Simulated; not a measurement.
A set of 12 reactions (bond dissociation), with CCSD(T)/CBS values in kJ/mol:

```
                                                  reaction     ΔE
                  `CO[Si](N)(O)F` → `C[O]`• + `N[Si](O)F`•  547.4
`[SiH3][GeH]([SiH3])[Cl]` → `[SiH3][GeH][Cl]`• + `[SiH3]`•  314.2
                 `CO[Si](N)(O)F` → `[OH]`• + `CO[Si](N)F`•  599.1
               `CN[Si](F)(F)Cl` → `C[NH]`• + `F[Si](F)Cl`•  483.7
        `[F][Ga]([Br])[SnH3]` → `[F][Ga][Br]`• + `[SnH3]`•  289.6
      `O[Si@H](Cl)[Si@H](F)Cl` → `O[SiH]Cl`• + `F[SiH]Cl`•  337.5
                       `CC(F)CO` → `[CH2]C(C)F`• + `[OH]`•  429.4
                `CC(C)[O][GaH2]` → `[GaH2]`• + `CC(C)[O]`•  441.3
                    `CBC[SiH2]F` → `[CH2]BC`• + `F[SiH2]`•  389.4
      `[CH3][SnH]([F])[SeH]` → H• + `[CH3][Sn]([F])[SeH]`•  325.0
               `FC(F)[O][GaH2]` → `F[CH]F`• + `[O][GaH2]`•  487.0
              `FC[SiH2][SeH]` → `[CH2]F`• + `[SiH2][SeH]`•  354.0
```

Gas-phase electronic energies from the program, PBE0-D4/def2-TZVP geometries. CBS: MP2 limit from def2 TZ/QZ plus the TZ coupled-cluster correction, frozen cores. This one scheme is used for every species, atoms too. DFT in def2-TZVPP. B3LYP here is the variant with VWN-RPA as its local correlation; programs differ in this. Open shells (•) are unrestricted, without spin–orbit coupling. def2 core potentials past Kr. Bonds to Br, Ga, Ge, Se, Sn are less sure, by a few kJ/mol each and by 10 to 20 or more in all where they break to atoms, as the def2 sets lack core-valence functions. Scalar relativity is left out up to krypton. One conformer a species, not always the lowest. Close contacts that the SMILES don't draw, and that count in the energies: Ga···F 2.23 Å in `FC(F)[O][GaH2]`.

Give the mean, mean absolute and largest difference (level minus CCSD(T)/CBS, kJ/mol) for: r2SCAN-D4, PBE0-D4, B3LYP-D4, ωB97X-V, PBE, r2SCAN, PBE0, MP2/def2-TZVPP, CCSD/def2-TZVPP, CCSD(T)/def2-TZVPP, SCS-MP2/def2-QZVPP, HF/CBS(def2), MP2/CBS(def2), CCSD/CBS(def2). (Estimate.)

The calculation gave: 
```tsv
level	mean	mean absolute	largest
r2SCAN-D4	-35.6	35.6	-48.0
PBE0-D4	-25.7	25.7	-44.1
B3LYP-D4	-30.8	30.8	-45.2
ωB97X-V	-8.7	8.7	-26.3
PBE	-37.3	37.3	-63.2
r2SCAN	-37.7	37.7	-50.7
PBE0	-32.8	32.8	-54.2
MP2/def2-TZVPP	6.8	14.0	29.3
CCSD/def2-TZVPP	-20.1	20.1	-29.5
CCSD(T)/def2-TZVPP	-12.1	12.1	-19.0
SCS-MP2/def2-QZVPP	7.6	8.8	18.3
HF/CBS(def2)	-126.9	126.9	-171.4
MP2/CBS(def2)	18.9	20.3	39.9
CCSD/CBS(def2)	-8.0	8.1	-14.0
```

The largest T1 diagnostic in the set is 0.019, for `[O][GaH2]`• (customary mark 0.045).

CCSD(T)/CBS is a level of theory with its own doubt, and the functionals carry their triple-zeta basis error, so these figures describe this set and don't rank the functionals.

Wall times of runs on species here (2 to 14 atoms): PBE0-D4/def2-TZVPP single point (33 runs), 0.41 to 14 s each on 2 to 4 threads; r2SCAN-D4/def2-TZVPP single point (33 runs), 0.91 to 18 s each on 2 to 4 threads; wB97X-V/def2-TZVPP single point (33 runs), 0.86 to 31 s each on 2 to 4 threads; MP2/def2-QZVPP single point (25 runs), 3.3 s to 1.7 min each on 2 to 4 threads, plus one NVIDIA H100 GPU for 2 of the runs; PBE0-D4/def2-TZVP relaxation (33 runs), 1.4 s to 6.4 min each on 2 to 4 threads, plus one NVIDIA H100 GPU for one of the runs; PBE0-D4/def2-TZVP vibrational analysis (30 runs), 2.7 s to 12 min each on 2 to 4 threads. They ran on various AMD EPYC, Arm Neoverse and Intel Xeon processors (where recorded). Some hosts and some GPUs were shared, and the program was a development build.
